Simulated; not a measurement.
Reactions of `[Cl][Ga]([Cl])[SeH]`.

Computed with an electronic-structure code on PBE0-D4/def2-TZVP structures; ΔE is electronic, products minus reactants. CBS: MP2 limit from def2 TZ/QZ plus the TZ coupled-cluster correction, frozen cores. This one scheme is used for every species. Double bonds are as drawn, so ΔE can hold a change between cis and trans. For Ga, Ge, Se outer-core shells are correlated without core-valence functions, which leaves a few kJ/mol of doubt a bond. Scalar relativity is left out up to krypton. Each species was taken in one conformer, which may not be the lowest.

Question: Order these by ΔE at CCSD(T)/CBS, lowest first. (An estimate is asked.)
A. `[Cl][Ga]([Cl])[SeH]` + `ClBCl` → `ClB(Cl)[SeH]` + `[Cl][GaH][Cl]`
B. `[Cl][Ga]([Cl])[SeH]` + `C=C(O)Cl` → `C=C(Cl)[SeH]` + `[OH][Ga]([Cl])[Cl]`
C. `[Cl][Ga]([Cl])[SeH]` + `O/C=C\Cl` → `O/C=C(/Cl)[SeH]` + `[Cl][GaH][Cl]`
D. `[Cl][Ga]([Cl])[SeH]` + `N=C([SiH3])Cl` → gallium trichloride + `N=C([SiH3])[SeH]`
E. `[Cl][Ga]([Cl])[SeH]` + `C=[C]([SiH3])[GeH3]` → `[SiH3][Ga]([Cl])[Cl]` + `C=[C]([GeH3])[SeH]`
F. `[Cl][Ga]([Cl])[SeH]` + `CCBO[SiH3]` → `[SiH3][O][Ga]([Cl])[Cl]` + `CCB[SeH]`

Answer: D (-4.3 kJ/mol), B (+31.8 kJ/mol), A (+40.5 kJ/mol), F (+87.0 kJ/mol), E (+110.2 kJ/mol), C (+168.5 kJ/mol).

Largest T1 diagnostic: 0.013, for `N=C([SiH3])Cl`.

Wall times of runs on species here: PBE0-D4/def2-TZVP vibrational analysis (14 runs), 13 s to 4.1 min each. They ran on 2 to 4 threads of various AMD EPYC, Arm Neoverse and Intel Xeon processors (where recorded), plus one NVIDIA H100 GPU for one of the runs. Some shared hosts and GPUs; development build.
